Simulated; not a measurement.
Results of a calculation; reference values are marked as such.
Q: Species: Hs2+. Configuration: [Rn] 5f14 6d5 7s1. Level of theory: scalar-relativistic Kohn-Sham, PBE, spin-polarised, spherical densities, point nucleus; open shells are filled with parallel spins first (spin-orbit coupling, left out, can overturn this in heavy ions) (a radial shooting solver on a logarithmic mesh with Libxc functionals). Some entries of the table are withheld. Estimate them.

orbital  occ.  eigenvalue (hartree)  <r> (bohr)  r(max) (bohr)
1s up       1             -6437.779     0.01044       0.005744
1s down     1             -6437.778     0.01044       0.005744
2s up       1             -1288.031     0.04386        0.03662
2s down     1             -1288.026     0.04386        0.03662
2p up       3             -986.4116     0.04359        0.03347
2p down     3             -986.4065     0.04359        0.03347
3s up       1             -341.8038      0.1142         0.1055
3s down     1             -341.8018      0.1142         0.1055
3p up       3             -261.0308      0.1232         0.1133
3p down     3             -261.0288      0.1232         0.1133
3d up       5             -209.3540      0.1133        0.09361
3d down     5             -209.3502      0.1133        0.09361
4s up       1             -95.89627      0.2441         0.2340
4s down     1             -95.89159      0.2441         0.2340
4p up       3             -69.78370      0.2720         0.2598
4p down     3             -69.77946      0.2720         0.2598
4d up       5             -50.09755      0.2808         0.2624
4d down     5             -50.09249      0.2808         0.2624
4f up       7             -31.25867      0.2679         0.2220
4f down     7             -31.25386      0.2679         0.2220
5s up       1             -24.30829      0.4860         0.4692
5s down     1             -24.29723      0.4860         0.4692
5p up       3             -15.74677      0.5602         0.5347
5p down     3             -15.73716      0.5602         0.5348
5d up       5              -8.72229      0.6371         0.5904
5d down     5              -8.71262      0.6367         0.5904
6s up       1              -4.60293       1.024         0.9508
6s down     1              -4.55441       1.017         0.9478
6p up       3              -2.46882         (1)          1.164
6p down     3              -2.37170         (2)          1.154
5f up       7              -2.28786      0.8040         0.6699
5f down     7              -2.26419      0.7970         0.6693
7s up       1              -0.92378       2.451          2.206
6d up       5                   (3)       1.881          1.569
7s down     0              -0.78717       2.494          2.229
6d down     0                   (4)       1.882          1.543

A: 
(1) 6p up <r> (bohr): 1.294
(2) 6p down <r> (bohr): 1.278
(3) 6d up eigenvalue (hartree): -0.89469
(4) 6d down eigenvalue (hartree): -0.75367

Run time: the run behind this took 0.53 s of wall time on one thread (processor not recorded).
